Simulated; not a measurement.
Reactions of CH7GeNSi (`[GeH3][SiH]1CN1`).

Calculated with an electronic-structure code (gas phase, PBE0-D4/def2-TZVP geometries, no zero-point term in ΔE). CCSD(T)/CBS adds triple-zeta CCSD(T) − MP2 to the extrapolated MP2 energy (def2 sets, frozen cores). This one scheme is used for every species. For Ge outer-core shells are correlated without core-valence functions, which leaves a few kJ/mol of doubt a bond. Scalar relativity is left out up to krypton. One conformer a species, not always the lowest.

Order these by ΔE at CCSD(T)/CBS, lowest first. (Estimate.)
A. `[GeH3][SiH]1CN1` + `O[SiH](F)S` → `O[SiH](F)[S][GeH3]` + `C1N[SiH2]1`
B. `[GeH3][SiH]1CN1` + `CBS` → `CB[S][GeH3]` + `C1N[SiH2]1`
C. `[GeH3][SiH]1CN1` + `C#CO` → `OC#[C][GeH3]` + `C1N[SiH2]1`
D. `[GeH3][SiH]1CN1` + H₂O → `O[SiH]1CN1` + GeH₄

D (-83.3 kJ/mol), A (-29.1 kJ/mol), B (-20.3 kJ/mol), C (-1.5 kJ/mol).

Largest T1 diagnostic: 0.013, for `C#CO`.

Wall times of runs on species here: PBE0-D4/def2-TZVP vibrational analysis (9 runs), 0.8 s to 2.3 min each. They ran on 2 to 4 threads of various Arm Neoverse and Intel Xeon processors (where recorded). Some shared hosts; development build.
